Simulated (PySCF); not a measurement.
Lowest triplet excitation (TDA) (eV) of eight compounds of closed-shell metals: TDA-PBE beside TDA-B3LYP, computed with PySCF for isolated molecules in the bases named; differences from unrounded values. The eight are the first of their class met in an unordered collection, after screening for sound electronic states; none was chosen by its value. Each molecule has one DFT geometry for both levels.

```csv
molecule,basis,TDA-B3LYP,TDA-PBE,difference
"Ga(H)2(OH)(MeCN) (C2H6GaNO), SMILES CC#N.[OH][GaH2] (of its parts, which are bonded in the computed structure), neutral, multiplicity 1",def2-SVPD,5.32,4.14,-1.18
"Al(Cl)(Me)(SiH3) (CH6AlClSi), SMILES [CH3][Al]([SiH3])[Cl]",def2-SVPD,4.02,3.76,-0.26
"Ga(H)(F)(Et) (C₂H₆FGa), SMILES C[CH2][GaH][F]",def2-SVPD,4.84,4.55,-0.30
"C3H8Be, SMILES [CH3][Be][CH2]C",def2-SVPD,5.77,5.35,-0.42
"C₄H₉Al, SMILES C=[CH][AlH][CH2]C",def2-SVPD,3.92,3.70,-0.22
"Zn(Br)(SiH3) (BrH3SiZn), SMILES [SiH3][Zn][Br]",def2-SVPD,5.07,4.93,-0.14
"Ga(F)(vinyl)(OH) (C2H4FGaO), SMILES [Ga]([OH])([CH]=C)[F]",def2-SVPD,4.06,4.10,0.04
"C₂H₅ClGaN, SMILES [CH]([Ga]([Cl])[NH2])=C",def2-SVPD,4.05,3.81,-0.24
```

TDA-PBE lies below TDA-B3LYP in 7 and above it in 1 of the eight; the mean signed difference is -0.34 and the largest -1.18 eV.
